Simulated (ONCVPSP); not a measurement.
Plane-wave convergence, ONCV potential for nobelium (No)

ONCVPSP 4.0.1 input, shortened (lines: element, Z, core and valence counts, functional; n l f; lmax; l rc ep ncon nbas qcut; lloc lpopt rc5 dvloc0; l nproj debl; icmod fcfact rcfact), PBE, scalar-relativistic:

```
  No 102.00   13    5        4      upf
    1    0    2.00
    2    0    2.00
    2    1    6.00
    3    0    2.00
    3    1    6.00
    3    2   10.00
    4    0    2.00
    4    1    6.00
    4    2   10.00
    4    3   14.00
    5    0    2.00
    5    1    6.00
    5    2   10.00
    5    3   13.00
    6    0    2.00
    6    1    6.00
    6    2    1.00
    7    0    2.00
    3
    0    1.90    0.00    4    7    5.70
    1    1.50    0.00    4    9    4.70
    2    3.85    0.00    3    7    4.30
    3    0.90    0.00    3    7   13.10
    4    4    0.75    0.00
    0    3    1.80
    1    3    2.70
    2    3    4.00
    3    3    3.60
    1    0.75    0.00
```

**Question.** For each optimised wave give the share of its norm inside rc, the residual kinetic energy above qcut (Ha) and the cutoffs (Ha) for errors of 10, 1, 0.1 and 0.01 mHa per electron.

**Answer.**

```
         wave  norm inside rc  residual KE  10 mHa  1 mHa  0.1 mHa     0.01 mHa
           6s           0.954      8.3e-05    10.3   13.3     16.8         34.3
           7s           0.061      7.8e-05     8.1   12.7     16.2         36.7
s projector 3           0.143      6.7e-04    11.7   15.7     25.7         44.1
           6p           0.523      1.5e-02    13.2  101.6    123.2        159.8
p projector 2           0.067      9.0e-03    10.6   27.6     97.7        155.7
p projector 3           0.078      6.3e-02    16.9   55.8    163.4        189.0
           6d           0.712      2.3e-08     3.9    5.3      6.5          7.3
d projector 2           0.199      4.1e-05     6.6    7.5      9.0         27.8
d projector 3           0.129      6.1e-02    14.1   21.6     37.9         76.4
           5f           0.471      1.3e-03    73.0   89.0    266.8  not reached
f projector 2           0.048      4.9e-04    65.4   81.4    116.3        209.3
f projector 3           0.035      1.4e-03    71.4   87.9    103.5        161.1
```

The occupied waves need 102 Ha and 267 Ha for 1 and 0.1 mHa. Note: ghosts flagged at negative energy: s at -298.9 eV, d at -161.6 eV, f at -28118.7 eV; GHOST(+) flagged for p at 26.7 eV, d at 194.5 eV. A true bound ghost makes a file unfit for plane-wave use. 1 of 4 tests not solved or not reliable.

The ONCVPSP run behind this took 14 s of wall time on one thread (processor not recorded).
